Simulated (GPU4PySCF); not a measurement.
Cr(Bz)2 (C12H12Cr), SMILES [Cr].c1ccccc1.c1ccccc1 (of its parts, which are bonded in the computed structure), neutral, multiplicity 1.

Geometry optimised at r2SCAN-D4/def2-TZVP. The multiplicity is an assumed one; no other spin state was optimised. The isomer is the one that the SMILES or the coordinates give; other isomers of the formula were not compared.

Method: CAM-B3LYP/def2-TZVPD (GPU4PySCF).

Gas-phase values at a fixed geometry.

```
Item                                                                                                               Value
---------------------------------------------------------------------------------------------  -------------------------
total energy                                                                                         -1508.91239 hartree
point group                                                                                                          D6h
highest occupied level                                                                                          -6.05 eV
lowest empty level                                                                                               0.77 eV
orbital gap                                                                                                      6.82 eV
dipole moment                                                                                                     0.00 D
quadrupole, principal values (traceless, Buckingham form, about the centre of nuclear charge)     -16.28, 8.14, 8.14 D·Å
mean static polarisability                                                                        152.3 bohr³ (22.58 Å³)
polarisability, principal values                                                               141.2, 141.2, 174.6 bohr³
```
